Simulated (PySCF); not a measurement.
C₂H₉AlO, neutral, multiplicity 1. Atoms are numbered in the order given.

```xyz
13

Al    -1.5450     0.0266     0.0000
H     -1.8757    -0.7118     1.3843
H     -1.8757    -0.7118    -1.3843
H     -1.6096     1.6335     0.0000
C      1.1595     0.0486    -1.1929
O      0.4415    -0.2261     0.0000
C      1.1595     0.0486     1.1929
H      1.4009     1.1222    -1.2603
H      0.5141    -0.2408    -2.0311
H      2.0853    -0.5470    -1.2113
H      2.0853    -0.5470     1.2113
H      1.4009     1.1222     1.2603
H      0.5141    -0.2408     2.0311
```

Coordinates come from a PBE0-D3(BJ)/def2-SVP optimisation.

Level of theory: PBE/def2-TZVP (PySCF).

Symmetry labels are those of the subgroup Cs that the program uses (full group Cs).

List the valence orbital energies around the gap with their symmetry. (Estimate from the structure and the level; the computed values follow.)


| orbital | symmetry | energy (eV) |
|---|---|---|
| HOMO−7 | A' | -12.80 |
| HOMO−6 | A" | -10.68 |
| HOMO−5 | A" | -10.24 |
| HOMO−4 | A' | -10.01 |
| HOMO−3 | A' | -8.57 |
| HOMO−2 | A' | -7.81 |
| HOMO−1 | A" | -6.28 |
| HOMO | A' | -6.12 |
| LUMO | A' | -0.70 |
| LUMO+1 | A' | 0.24 |
| LUMO+2 | A' | 0.74 |
| LUMO+3 | A" | 0.86 |
